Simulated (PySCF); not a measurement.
Basis-set dependence of the ionisation energy of Cm⁺

Cm⁺ [Rn] 5f7 7s2 (8S) → Cm²⁺ [Rn] 5f8 (7F). Calculated with PySCF 2.14 from differences of total energies of unrestricted determinants, without spin-orbit coupling. Values in eV.

```json
{"basis": "cc-pVDZ-X2C", "Hamiltonian": "spin-free X2C", "functions": "100", "UHF": "13.455", "r2SCAN": "11.548", "PBE0": "12.148", "MP2 (valence)": "12.931"}
{"basis": "ANO-RCC-VTZP", "Hamiltonian": "spin-free X2C", "functions": "120", "UHF": "13.507", "r2SCAN": "n/a", "PBE0": "n/a", "MP2 (valence)": "12.640"}
{"basis": "cc-pVTZ-X2C", "Hamiltonian": "spin-free X2C", "functions": "161", "UHF": "13.501", "r2SCAN": "11.573", "PBE0": "12.223", "MP2 (valence)": "12.718"}
{"basis": "cc-pwCVTZ-X2C", "Hamiltonian": "spin-free X2C", "functions": "202", "UHF": "13.504", "r2SCAN": "11.573", "PBE0": "12.218", "MP2 (valence)": "12.689"}
```

Frozen in the all-electron rows: valence: [Xe] 4f14 5d10.

Between the lowest levels the reference is 12.4 ± 0.4 eV (semi-empirical (NIST evaluation); NIST Atomic Spectra Database, ionization energies); it includes spin-orbit coupling, which these numbers lack.
